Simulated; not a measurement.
## From B to In: the atomisation energy (no zero-point term)

Gas-phase molecules, one atom swapped for its congeners: C2H8BN `BN(C)C`; C2H8AlN `C[N](C)[AlH2]`; C2H8GaN `C[N](C)[GaH2]`; C2H8InN `C[N](C)[InH2]`. All are singlets with charge 0.

Shapes, held fixed at every level: PBE0-D4/def2-TZVP. Programs: an electronic-structure code. Values in eV.

```tsv
level	C2H8BN	C2H8AlN	C2H8GaN	C2H8InN
HF/def2-TZVPP	35.06	31.69	30.45	29.03
B3LYP-D4/def2-TZVPP	47.10	43.28	42.09	40.66
PBE0-D4/def2-TZVPP	47.03	43.06	42.05	40.63
r2SCAN0-D4/def2-TZVPP	46.39	42.61	41.56	40.09
B2PLYP/def2-TZVPP	46.52	42.73	41.63	40.14
MP2/def2-TZVPP	46.04	42.31	41.41	39.77
CCSD(T)/def2-TZVPP	45.67	42.09	41.21	39.74
```

At CCSD(T)/def2-TZVPP the atomisation energy falls at every step, from 45.67 to 39.74 eV. Every level shows the same order. For atoms past krypton def2 sets carry core potentials with scalar relativity. Relativity is left out for Ga. Outer-core shells of Ga, In are correlated, in sets that cover them unevenly. Spin-orbit coupling, which grows down the group, is left out (summed over each molecule's free atoms 0.01, 0.02, 0.08, 0.19 eV). Coupled cluster in double- or triple-zeta sets underbinds by a few per cent against its basis-set limit.

Run times: 20 timed runs behind this (inputs of 12 atoms) needed 2.5 s to 3.8 min of wall time each (median 6 s), on 2 to 4 threads of Arm Neoverse V1 (where recorded), plus one NVIDIA H100 GPU for one of the runs. Some hosts and some GPUs were shared, so the times are rough. The program was a development build.
